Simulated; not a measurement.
## Nudged elastic band run: CH5AlClNOSi

Input file:

```yaml
crystal:
  periodic: [false, false, false]
  atoms:
    - { symbol: Al, position_ang: [1.39391, -0.764114, -2.057041] }
    - { symbol: O, position_ang: [0.460534, -0.183565, -0.689342] }
    - { symbol: C, position_ang: [0.041601, 0.973965, -0.192811] }
    - { symbol: Cl, position_ang: [0.560682, 2.369253, -1.201758] }
    - { symbol: "N", position_ang: [-0.634, 1.184125, 0.83842] }
    - { symbol: Si, position_ang: [-1.189985, -0.104275, 1.884253] }
    - { symbol: H, position_ang: [1.99557, 0.209672, -3.139977] }
    - { symbol: H, position_ang: [1.51458, -2.33654, -2.011498] }
    - { symbol: H, position_ang: [-2.109082, -1.022642, 1.152872] }
    - { symbol: H, position_ang: [-0.04531, -0.895055, 2.420581] }
    - { symbol: H, position_ang: [-1.923099, 0.512176, 3.016901] }
basis:
  gaussian: { orbitals: "6-31G*" }
hamiltonian:
  xc: r2scan
neb:
  order_check: false
  images: 9
  f_tol: 0.03
  max_iterations: 38
  final_atoms:
    - { symbol: Al, position_ang: [0.70741162, -1.18568943, -1.21631532] }
    - { symbol: O, position_ang: [0.78372768, 0.76850334, -1.13551697] }
    - { symbol: C, position_ang: [0.23306004, 1.40233645, -0.21042413] }
    - { symbol: Cl, position_ang: [0.36589836, 3.15081895, -0.24105359] }
    - { symbol: "N", position_ang: [-0.44496483, 0.87169664, 0.79593642] }
    - { symbol: Si, position_ang: [-0.61799352, -0.97934415, 0.88072515] }
    - { symbol: H, position_ang: [-0.13454342, -1.51790659, -2.52875819] }
    - { symbol: H, position_ang: [2.21424747, -1.67208806, -1.0304721] }
    - { symbol: H, position_ang: [-0.83104558, 1.52964738, 1.46607019] }
    - { symbol: H, position_ang: [-0.1101934, -1.27629894, 2.2556658] }
    - { symbol: H, position_ang: [-2.10020342, -1.14867558, 0.98474276] }
  initial_path:
    images:
      - { positions_ang: [[1.39391, -0.764114, -2.057041], [0.460534, -0.183565, -0.689342], [0.041601, 0.973965, -0.192811], [0.560682, 2.369253, -1.201758], [-0.634, 1.184125, 0.83842], [-1.189985, -0.104275, 1.884253], [1.99557, 0.209672, -3.139977], [1.51458, -2.33654, -2.011498], [-2.109082, -1.022642, 1.152872], [-0.04531, -0.895055, 2.420581], [-1.923099, 0.512176, 3.016901]] }
      - { positions_ang: [[1.41282334, -0.79368111, -2.05560595], [0.44926616, -0.2365127, -0.66371548], [0.01298964, 0.94445928, -0.20168201], [0.51601349, 2.34627501, -1.207722], [-0.66171247, 1.14610008, 0.83710612], [-1.19433718, -0.14426924, 1.90422844], [1.97167974, 0.22150775, -3.13215991], [1.59912095, -2.34122516, -2.07146179], [-2.06496269, -0.75415786, 1.12991274], [-0.03238515, -0.90069512, 2.44619082], [-1.94309484, 0.45519907, 3.03550903]] }
      - { positions_ang: [[1.43173669, -0.82324822, -2.05417091], [0.43799832, -0.28946039, -0.63808896], [-0.01562172, 0.91495357, -0.21055303], [0.47134499, 2.32329702, -1.213686], [-0.68942494, 1.10807515, 0.83579224], [-1.19868936, -0.18426348, 1.92420388], [1.94778949, 0.2333435, -3.12434282], [1.68366191, -2.34591032, -2.13142557], [-2.02084339, -0.48567373, 1.10695348], [-0.01946031, -0.90633524, 2.47180064], [-1.96309067, 0.39822213, 3.05411705]] }
      - { positions_ang: [[1.45065003, -0.85281533, -2.05273586], [0.42673048, -0.34240809, -0.61246244], [-0.04423309, 0.88544785, -0.21942404], [0.42667648, 2.30031903, -1.21965], [-0.71713741, 1.07005023, 0.83447837], [-1.20304153, -0.22425772, 1.94417932], [1.92389923, 0.24517926, -3.11652573], [1.76820286, -2.35059548, -2.19138936], [-1.97672408, -0.21718959, 1.08399421], [-0.00653546, -0.91197536, 2.49741046], [-1.98308651, 0.3412452, 3.07272508]] }
      - { positions_ang: [[1.46956337, -0.88238244, -2.05130082], [0.41546264, -0.39535578, -0.58683591], [-0.07284445, 0.85594213, -0.22829505], [0.38200797, 2.27734105, -1.225614], [-0.74484989, 1.03202531, 0.83316449], [-1.20739371, -0.26425196, 1.96415476], [1.90000897, 0.25701501, -3.10870865], [1.85274382, -2.35528064, -2.25135315], [-1.93260477, 0.05129454, 1.06103495], [0.00638938, -0.91761548, 2.52302028], [-2.00308234, 0.28426827, 3.09133311]] }
      - { positions_ang: [[1.48847671, -0.91194955, -2.04986577], [0.4041948, -0.44830348, -0.56120939], [-0.10145581, 0.82643642, -0.23716607], [0.33733947, 2.25436306, -1.231578], [-0.77256236, 0.99400038, 0.83185061], [-1.21174589, -0.3042462, 1.9841302], [1.87611872, 0.26885076, -3.10089156], [1.93728477, -2.3599658, -2.31131694], [-1.88848546, 0.31977868, 1.03807569], [0.01931423, -0.9232556, 2.54863009], [-2.02307818, 0.22729134, 3.10994113]] }
      - { positions_ang: [[1.3322637, -0.96669752, -1.88315568], [0.48010138, -0.20494211, -0.67607091], [-0.03455264, 0.94161642, -0.23181768], [0.34305125, 2.43365423, -1.03347312], [-0.70704285, 0.96953964, 0.82466777], [-1.09299541, -0.43926579, 1.76344919], [1.47398629, -0.08850071, -2.98646488], [1.99267731, -2.22239025, -2.05514797], [-1.67699749, 0.56175242, 1.12367459], [-0.0065873, -0.99386427, 2.49003723], [-2.03850323, -0.04790205, 2.68490146]] }
      - { positions_ang: [[1.17605068, -1.0214455, -1.71644559], [0.55600795, 0.03841925, -0.79093243], [0.03235053, 1.05679643, -0.22646929], [0.34876303, 2.61294541, -0.83536824], [-0.64152335, 0.94507889, 0.81748493], [-0.97424494, -0.57428538, 1.54276818], [1.07185386, -0.44585218, -2.87203821], [2.04806985, -2.0848147, -1.798979], [-1.46550951, 0.80372616, 1.20927349], [-0.03248882, -1.06447294, 2.43144438], [-2.05392828, -0.32309543, 2.25986178]] }
      - { positions_ang: [[1.01983766, -1.07619348, -1.5497355], [0.63191453, 0.28178062, -0.90579394], [0.0992537, 1.17197643, -0.2211209], [0.3544748, 2.79223659, -0.63726336], [-0.57600384, 0.92061814, 0.81030209], [-0.85549447, -0.70930497, 1.32208717], [0.66972144, -0.80320365, -2.75761154], [2.10346239, -1.94723916, -1.54281003], [-1.25402153, 1.0456999, 1.29487239], [-0.05839035, -1.13508161, 2.37285152], [-2.06935332, -0.59828882, 1.83482211]] }
      - { positions_ang: [[0.86362464, -1.13094146, -1.38302541], [0.7078211, 0.52514198, -1.02065546], [0.16615687, 1.28715644, -0.21577251], [0.36018658, 2.97152777, -0.43915848], [-0.51048434, 0.89615739, 0.80311925], [-0.73674399, -0.84432456, 1.10140616], [0.26758901, -1.16055512, -2.64318487], [2.15885493, -1.80966361, -1.28664107], [-1.04253355, 1.28767364, 1.38047129], [-0.08429187, -1.20569027, 2.31425866], [-2.08477837, -0.8734822, 1.40978243]] }
      - { positions_ang: [[0.70741162, -1.18568943, -1.21631532], [0.78372768, 0.76850334, -1.13551697], [0.23306004, 1.40233645, -0.21042413], [0.36589836, 3.15081895, -0.24105359], [-0.44496483, 0.87169664, 0.79593642], [-0.61799352, -0.97934415, 0.88072515], [-0.13454342, -1.51790659, -2.52875819], [2.21424747, -1.67208806, -1.0304721], [-0.83104558, 1.52964738, 1.46607019], [-0.1101934, -1.27629894, 2.2556658], [-2.10020342, -1.14867558, 0.98474276]] }
```

Launched with:

```bash
$ dft run input.yaml --threads 2 --pin off --max-ram 3072MiB --backend cpu --events-out ev --progress --plain --runs-dir out
```

Output, in part (warnings, iteration lines):

```
NEB end point (image 0): max|allowed force component| = 1.651e-2 eV/Å (the criterion of neb.relax_end_points is 1.000e-2)
NEB end point (image 10): max|allowed force component| = 7.201e-3 eV/Å (the criterion of neb.relax_end_points is 1.000e-2)
NEB iter   1: max|band force component| = 1.170e1 eV/Å  barrier→ = 8.4696 eV  barrier← = 9.1018 eV  Δτ_max = 0.2000 Å  (357 SCF iters)
NEB iter   2: max|band force component| = 4.660e0 eV/Å  barrier→ = 4.9022 eV  barrier← = 5.5344 eV  Δτ_max = 0.2000 Å  (340 SCF iters)
NEB iter   3: max|band force component| = 2.719e0 eV/Å  barrier→ = 3.5461 eV  barrier← = 4.1783 eV  Δτ_max = 0.2000 Å  (321 SCF iters)
NEB iter   4: max|band force component| = 1.806e0 eV/Å  barrier→ = 3.2742 eV  barrier← = 3.9064 eV  Δτ_max = 0.2000 Å  (327 SCF iters)
NEB iter   5: max|band force component| = 1.553e0 eV/Å  barrier→ = 3.4844 eV  barrier← = 4.1166 eV  Δτ_max = 0.1995 Å  (298 SCF iters)
NEB iter   6: max|band force component| = 1.800e0 eV/Å  barrier→ = 3.7616 eV  barrier← = 4.3937 eV  Δτ_max = 0.1009 Å  (305 SCF iters)
NEB iter   7: max|band force component| = 2.220e0 eV/Å  barrier→ = 3.4826 eV  barrier← = 4.1147 eV  Δτ_max = 0.1007 Å  (289 SCF iters)
NEB iter   8: max|band force component| = 1.940e0 eV/Å  barrier→ = 3.0754 eV  barrier← = 3.7075 eV  Δτ_max = 0.2000 Å  (294 SCF iters)
NEB iter   9: max|band force component| = 9.664e0 eV/Å  barrier→ = 3.1816 eV  barrier← = 3.8138 eV  Δτ_max = 0.1018 Å  (301 SCF iters)
NEB iter  10: max|band force component| = 1.575e0 eV/Å  barrier→ = 2.3871 eV  barrier← = 3.0193 eV  Δτ_max = 0.1523 Å  (295 SCF iters)
NEB iter  11: max|band force component| = 7.351e-1 eV/Å  barrier→ = 2.1803 eV  barrier← = 2.8124 eV  Δτ_max = 0.1939 Å  (288 SCF iters)
NEB iter  12: max|band force component| = 1.430e0 eV/Å  barrier→ = 2.0526 eV  barrier← = 2.6847 eV  CI = image 5  Δτ_max = 0.1997 Å  (287 SCF iters)
NEB iter  13: max|band force component| = 1.514e0 eV/Å  barrier→ = 2.5985 eV  barrier← = 3.2307 eV  CI = image 5  Δτ_max = 0.1006 Å  (298 SCF iters)
NEB iter  14: max|band force component| = 1.250e0 eV/Å  barrier→ = 2.8321 eV  barrier← = 3.4643 eV  CI = image 5  Δτ_max = 0.1963 Å  (287 SCF iters)
NEB iter  15: max|band force component| = 5.626e-1 eV/Å  barrier→ = 3.0249 eV  barrier← = 3.6571 eV  CI = image 5  Δτ_max = 0.1991 Å  (288 SCF iters)
NEB iter  16: max|band force component| = 4.672e-1 eV/Å  barrier→ = 2.9985 eV  barrier← = 3.6307 eV  CI = image 5  Δτ_max = 0.1318 Å  (288 SCF iters)
NEB iter  17: max|band force component| = 4.538e-1 eV/Å  barrier→ = 2.9610 eV  barrier← = 3.5932 eV  CI = image 5  Δτ_max = 0.1500 Å  (289 SCF iters)
NEB iter  18: max|band force component| = 4.848e-1 eV/Å  barrier→ = 2.9387 eV  barrier← = 3.5709 eV  CI = image 5  Δτ_max = 0.0757 Å  (287 SCF iters)
NEB iter  19: max|band force component| = 2.697e-1 eV/Å  barrier→ = 2.9289 eV  barrier← = 3.5610 eV  CI = image 5  Δτ_max = 0.0757 Å  (294 SCF iters)
NEB iter  20: max|band force component| = 2.515e-1 eV/Å  barrier→ = 2.9225 eV  barrier← = 3.5547 eV  CI = image 5  Δτ_max = 0.0758 Å  (291 SCF iters)
NEB iter  21: max|band force component| = 2.763e-1 eV/Å  barrier→ = 2.9184 eV  barrier← = 3.5506 eV  CI = image 5  Δτ_max = 0.0378 Å  (294 SCF iters)
NEB iter  22: max|band force component| = 2.684e-1 eV/Å  barrier→ = 2.9165 eV  barrier← = 3.5486 eV  CI = image 5  Δτ_max = 0.0379 Å  (299 SCF iters)
NEB iter  23: max|band force component| = 2.041e-1 eV/Å  barrier→ = 2.9149 eV  barrier← = 3.5471 eV  CI = image 5  Δτ_max = 0.0378 Å  (291 SCF iters)
NEB iter  24: max|band force component| = 1.882e-1 eV/Å  barrier→ = 2.9140 eV  barrier← = 3.5462 eV  CI = image 5  Δτ_max = 0.0378 Å  (303 SCF iters)
NEB iter  25: max|band force component| = 2.150e-1 eV/Å  barrier→ = 2.9136 eV  barrier← = 3.5457 eV  CI = image 5  Δτ_max = 0.0378 Å  (293 SCF iters)
NEB iter  26: max|band force component| = 2.382e-1 eV/Å  barrier→ = 2.9134 eV  barrier← = 3.5456 eV  CI = image 5  Δτ_max = 0.0759 Å  (284 SCF iters)
NEB iter  27: max|band force component| = 3.047e-1 eV/Å  barrier→ = 2.9133 eV  barrier← = 3.5455 eV  CI = image 5  Δτ_max = 0.0756 Å  (283 SCF iters)
NEB iter  28: max|band force component| = 3.503e-1 eV/Å  barrier→ = 2.9133 eV  barrier← = 3.5455 eV  CI = image 5  Δτ_max = 0.0760 Å  (265 SCF iters)
NEB iter  29: max|band force component| = 3.559e-1 eV/Å  barrier→ = 2.9133 eV  barrier← = 3.5454 eV  CI = image 5  Δτ_max = 0.0759 Å  (252 SCF iters)
NEB iter  30: max|band force component| = 3.673e-1 eV/Å  barrier→ = 2.9133 eV  barrier← = 3.5454 eV  CI = image 5  Δτ_max = 0.0758 Å  (265 SCF iters)
NEB iter  31: max|band force component| = 3.401e-1 eV/Å  barrier→ = 2.9133 eV  barrier← = 3.5454 eV  CI = image 5  Δτ_max = 0.0755 Å  (249 SCF iters)
NEB iter  32: max|band force component| = 3.647e-1 eV/Å  barrier→ = 2.9132 eV  barrier← = 3.5454 eV  CI = image 5  Δτ_max = 0.0376 Å  (271 SCF iters)
NEB iter  33: max|band force component| = 3.620e-1 eV/Å  barrier→ = 2.9132 eV  barrier← = 3.5454 eV  CI = image 5  Δτ_max = 0.0376 Å  (268 SCF iters)
NEB iter  34: max|band force component| = 3.407e-1 eV/Å  barrier→ = 2.9132 eV  barrier← = 3.5454 eV  CI = image 5  Δτ_max = 0.0377 Å  (236 SCF iters)
NEB iter  35: max|band force component| = 3.604e-1 eV/Å  barrier→ = 2.9132 eV  barrier← = 3.5454 eV  CI = image 5  Δτ_max = 0.0377 Å  (239 SCF iters)
NEB iter  36: max|band force component| = 3.743e-1 eV/Å  barrier→ = 2.9132 eV  barrier← = 3.5454 eV  CI = image 5  Δτ_max = 0.0755 Å  (239 SCF iters)
NEB iter  37: max|band force component| = 3.944e-1 eV/Å  barrier→ = 2.9132 eV  barrier← = 3.5454 eV  CI = image 5  Δτ_max = 0.0755 Å  (240 SCF iters)
NEB iter  38: max|band force component| = 3.735e-1 eV/Å  barrier→ = 2.9132 eV  barrier← = 3.5454 eV  CI = image 5  Δτ_max = 0.0761 Å  (238 SCF iters)
Error: NEB band did not converge after 38 iterations: max|band force component| = 3.73e-1 eV/Å (threshold 3.0e-2); raise `neb.max_iterations` in a new run, which can start from the last band evaluated (`neb.initial_path`, with `crystal.atoms` and `neb.final_atoms` set to its first and last images), …
```

The run ended unconverged. The band didn't meet its force threshold, so its energies are provisional: the largest band force was still 0.37 eV/Å, and over the last iterations the top stayed at 2.91 eV. Inner images lie below an end point, which means an intermediate or an end that isn't the lowest structure nearby. The orbitals stay closed-shell, which can raise the energy where a bond breaks towards radicals; this wasn't checked here.

Final band (atoms are numbered from 1 in the order of the input):

```csv
image,path coordinate (Å),energy (eV),Si6–H9 (Å),Al1–Si6 (Å),N5–H9 (Å)
0,0.00,0.00,1.49,4.76,2.67
1,1.45,-0.05,1.49,4.86,2.69
2,2.90,-0.94,1.49,5.16,2.58
3,4.43,-0.63,1.48,5.06,2.60
4,5.92,0.02,1.48,4.91,2.50
5,7.41,2.91,1.70,4.94,1.27
6,8.66,1.45,2.49,4.77,1.02
7,9.90,1.34,2.55,4.06,1.02
8,11.15,0.61,2.59,3.07,1.02
9,12.39,-0.44,2.60,2.53,1.02
10,13.64,-0.63,2.59,2.49,1.02
```

Run time: 25 min on 2 threads of Intel(R) Xeon(R) 6975P-C (Granite Rapids), on a shared host, peak memory 0.24 GiB.
